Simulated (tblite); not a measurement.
Compound: C4H16SSi3.
Atom-mapped SMILES: `[CH3:1][S:2][CH2:3][CH2:4][SiH2:5][Si@@H:6]([CH3:7])[SiH3:8]` (hydrogens: H9, H10, H11 on C1; H12, H13 on C3; H14, H15 on C4; H16, H17 on Si5; H18 on Si6; H19, H20, H21 on C7; H22, H23, H24 on Si8)

Computed geometry: GFN2-xTB, gas phase.

Give the optimised bond lengths and angles.

```csv
bond,length (pm),order
C1–S2,181.6,single
S2–C3,182.2,single
C3–C4,151.5,single
C4–Si5,191.4,single
Si5–Si6,232.7,single
Si6–C7,190.9,single
Si6–Si8,232.9,single
"C1–H9, C1–H10, C1–H11",108.6,single
C3–H12,109.1,single
C3–H13,109.3,single
C4–H14,109.1,single
C4–H15,109.1,single
Si5–H16,147.1,single
Si5–H17,147.5,single
Si6–H18,147.8,single
"C7–H19, C7–H20, C7–H21",108.6,single
"Si8–H22, Si8–H23, Si8–H24",146.7,single
```

Bonds in one row agree within 1 pm and their mean is given. Orders are formal, as drawn. A selection of angles:
```csv
angle,degrees
C1–S2–C3,100.1
S2–C3–C4,113.0
C3–C4–Si5,112.6
C4–Si5–Si6,110.7
Si5–Si6–C7,107.0
Si5–Si6–Si8,116.1
C7–Si6–Si8,109.4
```

Torsions: C1–S2–C3–C4 -66° (synclinal); S2–C3–C4–Si5 -45° (synclinal); C3–C4–Si5–Si6 -47° (synclinal); C4–Si5–Si6–C7 -154° (antiperiplanar).

Of the pairs four or more bonds apart, Si8···H12 is among the closest relative to their van der Waals radii: 3.16 Å, 96 % of the sum of Bondi's values. Si6 (SiH silicon) is distorted tetrahedral (angles from 104.8° to 116.1°). Si5 (SiH2 silicon) is distorted tetrahedral (angles from 103.5° to 116.5°). Si8 (SiH3 silicon) is distorted tetrahedral (angles from 105.4° to 114.1°).

Point group: C1 (no symmetry element, even within 0.4 Å). GFN2-xTB frequencies show an imaginary mode (23i cm⁻¹), so the point is no minimum at that level.

Hardware: an Arm Neoverse N1 with one thread, no GPU, on a shared host. Cost: 6.1 s of wall time. That covers the optimisation of the geometry.
